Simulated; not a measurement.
Task: The californium ion Cf70+, configuration [Ar] 3d9.5 4d0.5 (fractional occupations, a model configuration). Method: scalar-relativistic Kohn-Sham, PBE, spin-unpolarised, spherical densities, point nucleus; computed with a radial shooting solver on a logarithmic mesh with Libxc functionals. Some entries of the table are withheld. Estimate them.

orbital  occ.  eigenvalue (hartree)  <r^2> (bohr^2)
1s          2             -5170.500       0.0002168
2s          2                   (1)             (2)
2p          6             -948.9383        0.002968
3s          2             -410.6481             (3)
3p          6             -359.9673         0.02144
3d        9.5             -322.9403         0.01761
4s          0             -206.4858             (4)
4p          0             -187.1931             (5)
4d        0.5             -172.4308         0.08014

Result: 
(1) 2s eigenvalue (hartree): -1131.204
(2) 2s <r^2> (bohr^2): 0.003198
(3) 3s <r^2> (bohr^2): 0.01976
(4) 4s <r^2> (bohr^2): 0.07441
(5) 4p <r^2> (bohr^2): 0.08248

Cost: the run behind this took 0.14 s of wall time on one thread of Arm Neoverse N1. The host was shared with other jobs, which can slow a run.
